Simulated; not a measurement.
Calculated with an electronic-structure code (gas phase, PBE0-D4/def2-TZVP geometries, no zero-point term in ΔE). CCSD(T)/CBS is the MP2 limit (def2-TZVPP, def2-QZVPP) plus CCSD(T) − MP2 in def2-TZVPP, frozen cores. DFT in def2-TZVPP. B3LYP here is the variant with VWN-RPA as its local correlation; programs differ in this. Scalar relativity is left out up to krypton. One conformer a species, not always the lowest.

Consider the substitution at a C–Zn bond: `[NH2][Zn][CH2]C=O` + `OCF` → `O=CCOCF` + `[NH2][ZnH]`.

`[NH2][Zn][CH2]C=O`:

Cartesian coordinates in Å:
```
N -1.842 -1.888 0.083
Zn -0.729 -0.458 0.177
C 0.395 1.118 0.437
C 1.603 0.974 -0.392
O 2.638 0.463 -0.039
H -2.572 -1.894 -0.614
H -1.443 -2.814 0.137
H -0.196 1.990 0.145
H 0.644 1.150 1.500
H 1.503 1.358 -1.434
```

`OCF`:

Z-matrix (Å, degrees):
```
C
F 1 1.381
O 1 1.370 2 111.1
H 1 1.091 2 107.8 3 -117.4
H 1 1.096 2 106.3 3 123.2
H 3 0.962 1 109.3 2 70.7
```

`O=CCOCF`:

Z-matrix (Å, degrees):
```
C
C 1 1.506
O 1 1.398 2 114.8
H 1 1.096 2 107.6 3 119.6
H 1 1.100 2 108.2 3 -126.2
O 2 1.197 1 125.2 3 4.7
H 2 1.113 1 113.4 3 -175.5
C 3 1.373 1 114.8 2 -75.9
F 8 1.383 3 110.3 1 -72.4
H 8 1.090 3 107.0 1 170.3
H 8 1.093 3 112.6 1 47.0
```

`[NH2][ZnH]`:

```xyz
5

N     0.387   -0.012   -0.741
Zn   -0.259   -0.044    0.957
H     0.484    0.867   -1.226
H     0.096   -0.716   -1.403
H    -0.707   -0.096    2.412
```

```json
{"level": "PBE-D4", "ΔE (kcal/mol)": "21.0", "difference from CCSD(T)/CBS": "-0.4"}
{"level": "r2SCAN-D4", "ΔE (kcal/mol)": "20.5", "difference from CCSD(T)/CBS": "-0.9"}
{"level": "PBE0-D4", "ΔE (kcal/mol)": "20.9", "difference from CCSD(T)/CBS": "-0.5"}
{"level": "B3LYP-D4", "ΔE (kcal/mol)": "19.6", "difference from CCSD(T)/CBS": "-1.8"}
{"level": "ωB97X-V", "ΔE (kcal/mol)": "18.4", "difference from CCSD(T)/CBS": "-3.0"}
{"level": "ωB97M-V", "ΔE (kcal/mol)": "19.2", "difference from CCSD(T)/CBS": "-2.2"}
{"level": "B2PLYP", "ΔE (kcal/mol)": "21.0", "difference from CCSD(T)/CBS": "-0.4"}
{"level": "PBE", "ΔE (kcal/mol)": "21.5", "difference from CCSD(T)/CBS": "0.1"}
{"level": "r2SCAN", "ΔE (kcal/mol)": "20.6", "difference from CCSD(T)/CBS": "-0.8"}
{"level": "PBE0", "ΔE (kcal/mol)": "21.3", "difference from CCSD(T)/CBS": "-0.1"}
{"level": "B3LYP", "ΔE (kcal/mol)": "20.3", "difference from CCSD(T)/CBS": "-1.1"}
{"level": "HF/def2-TZVPP", "ΔE (kcal/mol)": "17.0", "difference from CCSD(T)/CBS": "-4.4"}
{"level": "MP2/def2-TZVPP", "ΔE (kcal/mol)": "23.1", "difference from CCSD(T)/CBS": "1.7"}
{"level": "SCS-MP2/def2-TZVPP", "ΔE (kcal/mol)": "21.0", "difference from CCSD(T)/CBS": "-0.4"}
{"level": "CCSD/def2-TZVPP", "ΔE (kcal/mol)": "19.9", "difference from CCSD(T)/CBS": "-1.5"}
{"level": "CCSD(T)/def2-TZVPP", "ΔE (kcal/mol)": "20.3", "difference from CCSD(T)/CBS": "-1.1"}
{"level": "HF/def2-QZVPP", "ΔE (kcal/mol)": "17.1", "difference from CCSD(T)/CBS": "-4.3"}
{"level": "MP2/def2-QZVPP", "ΔE (kcal/mol)": "23.8", "difference from CCSD(T)/CBS": "2.4"}
{"level": "SCS-MP2/def2-QZVPP", "ΔE (kcal/mol)": "21.7", "difference from CCSD(T)/CBS": "0.3"}
{"level": "HF/CBS(def2)", "ΔE (kcal/mol)": "17.2", "difference from CCSD(T)/CBS": "-4.2"}
{"level": "MP2/CBS(def2)", "ΔE (kcal/mol)": "24.3", "difference from CCSD(T)/CBS": "2.9"}
{"level": "CCSD/CBS(def2)", "ΔE (kcal/mol)": "21.0", "difference from CCSD(T)/CBS": "-0.4"}
{"level": "CCSD(T)/CBS", "ΔE (kcal/mol)": "21.4", "difference from CCSD(T)/CBS": "0"}
```

Largest T1 diagnostic among the species: 0.016.

The D4 term adds −0.7 kcal/mol with B3LYP and −0.4 kcal/mol with PBE0; it sums over pairs of atoms, weighted by their polarisabilities, and B3LYP, whose exchange is more repulsive, gets the larger term. In def2-TZVPP, CCSD(T) changes the Hartree–Fock value by +3.3 kcal/mol (the triples alone add +0.4 kcal/mol) and MP2 by +6.1 kcal/mol.

Wall-clock times of runs on species here (5 to 11 atoms): PBE-D4/def2-TZVPP single point (4 runs), 0.85 to 2.4 s each on 2 to 4 threads; B3LYP-D4/def2-TZVPP single point (4 runs), 1.1 to 4.3 s each on 2 to 4 threads; B97M-V/def2-TZVPP single point (2 runs), 2.7 to 3.5 s each on 2 threads; wB97M-V/def2-TZVPP single point (4 runs), 3.1 to 10 s each on 2 to 4 threads; PBE0-D4/def2-TZVP relaxation (4 runs), 6.5 to 46 s each on 2 to 4 threads; CCSD(T)/def2-TZVPP single point (2 runs), 7.5 s to 3.9 min each on 2 to 4 threads. They ran on AMD EPYC 7B13 or Arm Neoverse V1 (where recorded). Some hosts were shared, so the times are rough. The program was a development build.
